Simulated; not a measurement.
Input (wB97X-V/def2-TZVPD):

Input:
```yaml
crystal:
  periodic: [false, false, false]
  atoms:
    - {symbol: C, position_ang: [-1.20748795, -0.05475739, -0.02997572]}
    - {symbol: Si, position_ang: [0.58530938, 0.02654272, 0.01453023]}
    - {symbol: H, position_ang: [-1.82230395, 0.83895675, -0.07707614]}
    - {symbol: H, position_ang: [-1.74051796, -1.00052426, -0.01137043]}
    - {symbol: H, position_ang: [1.36330731, -1.21371511, 0.07790906]}
    - {symbol: H, position_ang: [1.25011096, 1.33222888, -0.01303131]}
basis:
  gaussian:
    orbitals: def2-TZVPD
hamiltonian:
  xc: {name: wB97X-V}
total_charge: 1
magnetization: {spin_polarized: true, initial_magnetization: 1}
output: {forces: true}
```

Output:

```
WARN dft: RAYON_NUM_THREADS=1 ignored (pool sized by the plan → 1); use --threads N
Functional definition: wB97X-V
integrals: 0.04 GiB planned
662 factors; their error is unknown
integrals: 0.07 GiB planned
261 factors; integrals over basis functions are off by at most 1.0e-5 eV
mean field: 0.58 GiB planned
mean field evaluation 1: about -8964.7266 eV, gradient 2.8e1 eV
mean field evaluation 2: about -8966.5964 eV, gradient 1.9e1 eV
mean field evaluation 4: about -8968.4489 eV, gradient 3.9e-1 eV
mean field evaluation 8: about -8968.4442 eV, gradient 1.0e-2 eV
mean field -8968.44423483 eV, -329.5842466000 hartree, gradient 8.2e-5 eV, S^2 0.751912; 0 other end points of the search recorded, 0 dependent functions left out
the calculation of the forces begins
reference -8968.44423373 eV, -329.5842465597 hartree; 12, 11 occupied and 104, 105 virtual orbitals, 662 factors
Total energy: -8968.44423373 eV, -329.5842465597 hartree
Atom 0 at    -1.207488    -0.054757    -0.029976 Å, force     0.169363     0.007680     0.004204 eV/Å
Atom 1 at     0.585309     0.026543     0.014530 Å, force    -0.152308    -0.006907    -0.003781 eV/Å
Atom 2 at    -1.822304     0.838957    -0.077076 Å, force    -0.035760     0.066323    -0.003235 eV/Å
Atom 3 at    -1.740518    -1.000524    -0.011370 Å, force    -0.029730    -0.069292     0.001609 eV/Å
Atom 4 at     1.363307    -1.213715     0.077909 Å, force     0.025270    -0.022568     0.001447 eV/Å
Atom 5 at     1.250111     1.332229    -0.013031 Å, force     0.023166     0.024765    -0.000244 eV/Å
Dipole moment:     0.062436     0.002831     0.001550 e Å
```
